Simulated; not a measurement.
Reactions of `[NH]=[Ta]([OH])([OH])[Cl]`.

Gas-phase electronic energies from the program, PBE0-D4/def2-TZVP geometries. CBS: MP2 limit from def2 TZ/QZ plus the TZ coupled-cluster correction, frozen cores. This one scheme is used for every species. DFT in def2-TZVPP. B3LYP here is the variant with VWN-RPA as its local correlation; programs differ in this. Elements past krypton have def2 core potentials. For Br, I, In, Ta outer-core shells are correlated without core-valence functions, which leaves a few kJ/mol of doubt a bond. Scalar relativity is left out up to krypton. Each species was taken in one conformer, which may not be the lowest.

| reaction | B3LYP-D4 (kJ/mol) | CCSD/CBS(def2) (kJ/mol) |
| --- | --- | --- |
| `[NH]=[Ta]([OH])([OH])[Cl]` + `NC[SiH](Cl)I` → `[NH]=[Ta]([NH2])([OH])[OH]` + `ClC[SiH](Cl)I` | 65 | 62 |
| `[NH]=[Ta]([OH])([OH])[Cl]` + H₂O → `[NH]=[Ta]([OH])([OH])[OH]` + HCl | 59 | 63 |
| `[NH]=[Ta]([OH])([OH])[Cl]` + `[NH2][In]([OH])[Br]` → `[NH]=[Ta]([NH2])([OH])[Cl]` + `[OH][In]([OH])[Br]` | 34 | 33 |
| `[NH]=[Ta]([OH])([OH])[Cl]` + NH₃ → `[NH]=[Ta]([NH2])([OH])[OH]` + HCl | 82 | 80 |
| `[NH]=[Ta]([OH])([OH])[Cl]` + NH₃ → `[NH]=[Ta]([NH2])([OH])[Cl]` + H₂O | 48 | 43 |

Q: Give the CCSD(T)/CBS values in the same order. (An estimate is asked.)

A: Computed: 62, 65, 32, 81, 42 kJ/mol.

Largest T1 diagnostic: 0.019, for `[NH]=[Ta]([OH])([OH])[OH]`.

Wall-clock times of runs on species here (2 to 10 atoms): PBE0-D4/def2-TZVPP single point (11 runs), 0.2 to 8.5 s each on 2 to 4 threads; CCSD(T)/def2-TZVPP single point (11 runs), 0.25 s to 4.9 min each on 2 to 4 threads, plus one NVIDIA H100 GPU for 2 of the runs. They ran on various AMD EPYC, Arm Neoverse and Intel Xeon processors (where recorded). Some hosts and some GPUs were shared with other jobs. The program was a development build.
